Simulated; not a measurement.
A nudged elastic band was laid between two geometries of Cl4FH2OTa (9 atoms, charge 0, multiplicity 1).

Computed with RKS PBE-D4/def2-SVP.

```
movable images  : 7
climbing image  : yes
spring          : 5.0 eV/Å²
optimiser       : quadratic models (default)
start path      : through a guess of the saddle point
force threshold : 0.03 eV/Å
iteration limit : 60
end points      : relaxed
```

First end point:

```xyz
9
Properties=species:S:1:pos:R:3
Ta 0.002 0.052 0.106
O 1.977 -0.225 0.290
H 2.284 -0.718 1.078
Cl -0.033 -0.336 2.442
Cl 0.438 0.633 -2.114
Cl -1.763 1.537 0.287
Cl -0.944 -1.967 -0.398
F 1.238 2.018 0.567
H 1.970 1.349 0.513
```

Last end point:

```xyz
9
Properties=species:S:1:pos:R:3
Ta -0.146 0.479 0.168
O 2.077 -0.257 0.268
H 2.204 -0.820 1.060
Cl -0.028 -0.046 2.481
Cl 0.372 0.880 -2.080
Cl -2.278 1.303 0.170
Cl -0.519 -1.782 -0.301
F 0.852 2.053 0.585
H 2.636 0.534 0.421
```

(1) Which bonds break or form, and what moves?

(2) Give the energies along the band, and the barrier.

(3) What is the geometry of the highest image?

Results:

(1) Bonds broken: F8–H9. Bonds formed: O2–H9.

(2) It converged. The highest image is number 1 of 0 to 8, 0.2 kcal/mol above the first end and 19.6 kcal/mol above the last; the last end lies 19.4 kcal/mol below the first. The top lies less than 8 meV above the higher end, about what the thresholds resolve: that end is a shoulder or a very shallow well. A vibrational analysis at the climbing image gives one clearly imaginary mode, 258i cm⁻¹: a first-order saddle point. The orbitals stay closed-shell, which can raise the energy where a bond breaks towards radicals; this wasn't checked here.

| image | path coordinate (Å) | energy (kcal/mol) | F8–H9 (Å) | O2–H9 (Å) |
| --- | --- | --- | --- | --- |
| 0 | 0.00 | 0.0 | 0.99 | 1.59 |
| 1 | 0.23 | 0.2 | 1.07 | 1.37 |
| 2 | 0.52 | -4.1 | 1.33 | 1.11 |
| 3 | 0.81 | -12.0 | 1.61 | 1.01 |
| 4 | 1.11 | -16.2 | 1.88 | 0.99 |
| 5 | 1.40 | -18.3 | 2.12 | 0.98 |
| 6 | 1.69 | -19.3 | 2.33 | 0.98 |
| 7 | 1.99 | -19.3 | 2.56 | 0.98 |
| 8 | 2.28 | -19.4 | 2.35 | 0.98 |

(3) 
```xyz
9
Properties=species:S:1:pos:R:3
Ta -0.012 0.109 0.111
O 2.022 -0.161 0.296
H 2.314 -0.645 1.094
Cl -0.017 -0.360 2.430
Cl 0.440 0.608 -2.123
Cl -1.784 1.566 0.288
Cl -0.949 -1.920 -0.397
F 1.208 1.959 0.562
H 1.948 1.189 0.509
```

Run time: 4.4 min on 4 threads of Arm Neoverse V1 (shared host), peak memory 0.24 GiB.
